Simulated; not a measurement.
Species: the mendelevium ion Md3+. Configuration: [Rn] 5f12.

All-electron calculation, scalar-relativistic Kohn-Sham, MS2 meta-GGA, spin-polarised, spherical densities, finite nucleus; open shells are filled with parallel spins first (spin-orbit coupling, left out, can overturn this in heavy ions); meta-GGA in the generalised Kohn-Sham scheme; Fermi nuclear charge, rms radius 5.89 fm (estimated from 0.836 A^(1/3) + 0.57 fm). Program: a radial shooting solver on a logarithmic mesh with Libxc functionals.

Energy parts (eV):
total: -968894.28
kinetic: 1190585.60
electron-nucleus: -2497219.02
Hartree: 352912.99
exchange-correlation: -15173.86

Orbitals (lengths in bohr, moments of r in powers of bohr; <r^-3> diverges for s and p1/2; r(90%) holds 90 % of the orbital's charge):
\begin{tabular}{lrrrr}
orbital & occ. & eigenvalue (eV) & r(90%) & <r^-3> \\ \hline
1s down & 1 & -146321.3 & 0.0221 & - \\
1s up & 1 & -146321.3 & 0.0221 & - \\
2s up & 1 & -28430.81 & 0.0777 & - \\
2s down & 1 & -28430.80 & 0.0777 & - \\
2p up & 3 & -22741.36 & 0.0779 & 71450 \\
2p down & 3 & -22741.35 & 0.0779 & 71450 \\
3s up & 1 & -7413.036 & 0.188 & - \\
3s down & 1 & -7412.815 & 0.188 & - \\
3p up & 3 & -5864.694 & 0.202 & 17990 \\
3p down & 3 & -5864.419 & 0.202 & 17990 \\
3d up & 5 & -4710.972 & 0.190 & 1815 \\
3d down & 5 & -4710.728 & 0.190 & 1815 \\
4s up & 1 & -2012.485 & 0.392 & - \\
4s down & 1 & -2012.334 & 0.392 & - \\
4p up & 3 & -1508.268 & 0.432 & 4965 \\
4p down & 3 & -1508.140 & 0.432 & 4965 \\
4d up & 5 & -1067.368 & 0.457 & 465.5 \\
4d down & 5 & -1067.185 & 0.457 & 465.4 \\
4f up & 7 & -625.3675 & 0.459 & 107.6 \\
4f down & 7 & -625.0460 & 0.459 & 107.6 \\
5s up & 1 & -486.7974 & 0.783 & - \\
5s down & 1 & -485.8047 & 0.783 & - \\
5p up & 3 & -325.5869 & 0.896 & 1281 \\
5p down & 3 & -324.3652 & 0.895 & 1284 \\
5d up & 5 & -174.0764 & 1.06 & 101.7 \\
5d down & 5 & -172.7209 & 1.06 & 101.9 \\
6s up & 1 & -91.9228 & 1.73 & - \\
6s down & 1 & -90.9204 & 1.73 & - \\
6p up & 3 & -54.2377 & 2.19 & 198.5 \\
6p down & 3 & -53.5280 & 2.20 & 195.7 \\
5f up & 7 & -36.3722 & 1.63 & 12.96 \\
5f down & 5 & -35.1322 & 1.65 & 12.85 \\
\end{tabular}

The highest occupied level is 5f down at -35.132 eV. The spin density at the nucleus is -7.29 e/bohr^3 (1s 0.01, 2s -1.90, 3s -15.57, 4s 14.39, 5s -36.00, 6s 31.79). Spin moment in Bohr magnetons: 2.

Cost: the run behind this needed 0.33 s (wall time) on one thread (processor not recorded).
